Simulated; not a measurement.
The gradient vanishes at this geometry of Li2O4, here a planar chain of two LiO2 units joined by a long O–O bond.

```xyz
6

Li     0.0000     1.3346    -2.1111
O      0.0000     0.0015    -1.2790
O      0.0000    -1.2341    -0.8175
O      0.0000    -1.2341     0.8175
O      0.0000     0.0015     1.2790
Li     0.0000     1.3346     2.1111
```
Charge 0, spin multiplicity 1.

Problem. Is this stationary point a minimum or a saddle point for PBE0-D3(BJ)/def2-TZVP, restricted? Give the evidence from the Hessian.

Solution. Saddle of order 2, 152i, 92i cm⁻¹. Harmonic wavenumbers (cm⁻¹): 152i, 92i, 93, 97, 177, 292, 496, 597, 815, 864, 1235, 1260. The lowest imaginary mode moves mainly O4, O3, Li1, Li6. Stepping along the imaginary modes and relaxing lowers the energy by 71.6 kcal/mol: the atoms rearrange to a network that is three-dimensional, 10 bonds (2 Li with 4 neighbours, 4 O with 3 neighbours), and the point group is then D2h (minimum). The finite-difference Hessian keeps the D3 coordination weights fixed. The multiplicity was held at 1; other spin states were not compared, and one may lie lower.
